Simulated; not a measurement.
The lutetium ion Lu4+, 67 electrons, occupied as [Xe] 4f13.

Method: Dirac Kohn-Sham, LDA (Slater exchange, Perdew-Wang correlation), spin-unpolarised, spherical densities, point nucleus; open shells fill j = l - 1/2 first; computed with a radial shooting solver on a logarithmic mesh with Libxc functionals.

Energy parts (eV):
part                      energy
total                 -396443.22
kinetic                441926.79
electron-nucleus      -982984.03
Hartree                152548.85
exchange-correlation    -7934.83

Orbitals (lengths in bohr, moments of r in powers of bohr; <r^-3> diverges for s and p1/2; r(max) is where P^2 peaks):
| orbital | occ. | eigenvalue (eV) | <r> | r(max) | <r^-3> |
|---|---|---|---|---|---|
| 1s1/2 | 2 | -63158.23 | 0.01933 | 0.01214 | - |
| 2s1/2 | 2 | -10786.45 | 0.08128 | 0.06954 | - |
| 2p1/2 | 2 | -10300.18 | 0.06743 | 0.05193 | - |
| 2p3/2 | 4 | -9183.887 | 0.07504 | 0.05846 | 14130 |
| 3s1/2 | 2 | -2482.489 | 0.2124 | 0.1961 | - |
| 3p1/2 | 2 | -2267.076 | 0.2021 | 0.1839 | - |
| 3p3/2 | 4 | -2029.071 | 0.2164 | 0.1975 | 3139 |
| 3d3/2 | 4 | -1662.386 | 0.1899 | 0.1551 | 539.3 |
| 3d5/2 | 6 | -1610.389 | 0.1943 | 0.1589 | 465.2 |
| 4s1/2 | 2 | -533.0748 | 0.4777 | 0.4465 | - |
| 4p1/2 | 2 | -445.3754 | 0.4845 | 0.4472 | - |
| 4p3/2 | 4 | -390.8304 | 0.5172 | 0.4761 | 719.1 |
| 4d3/2 | 4 | -246.3670 | 0.5394 | 0.4752 | 107.0 |
| 4d5/2 | 6 | -236.3766 | 0.5508 | 0.4845 | 90.44 |
| 4f5/2 | 6 | -58.7126 | 0.6772 | 0.4619 | 15.08 |
| 4f7/2 | 7 | -57.0982 | 0.6882 | 0.4671 | 14.39 |
| 5s1/2 | 2 | -105.8214 | 1.143 | 1.032 | - |
| 5p1/2 | 2 | -80.4825 | 1.259 | 1.112 | - |
| 5p3/2 | 4 | -72.6925 | 1.352 | 1.194 | 101.6 |
| 5d3/2 | 0 | -39.3433 | 1.793 | 1.519 | 8.742 |
| 5d5/2 | 0 | -38.5413 | 1.829 | 1.553 | 7.370 |
| 5f5/2 | 0 | -15.9901 | 3.565 | 3.083 | 0.4662 |
| 5f7/2 | 0 | -15.9414 | 3.582 | 3.101 | 0.4661 |
| 6s1/2 | 0 | -34.7006 | 2.599 | 2.426 | - |
| 6p1/2 | 0 | -27.9522 | 2.942 | 2.742 | - |
| 6p3/2 | 0 | -26.3589 | 3.100 | 2.906 | 21.46 |

The highest occupied level is 4f7/2 at -57.098 eV. The density falls to 0.001 e/bohr^3 at r = 2.90 bohr. Summed over all electrons, <r^2> = 29.14 bohr^2, which gives a Langevin (diamagnetic) susceptibility term of -23.1 x 10^-6 cm^3/mol.

Timing: the calculation behind this took 0.26 s (wall time) on one thread (processor not recorded).
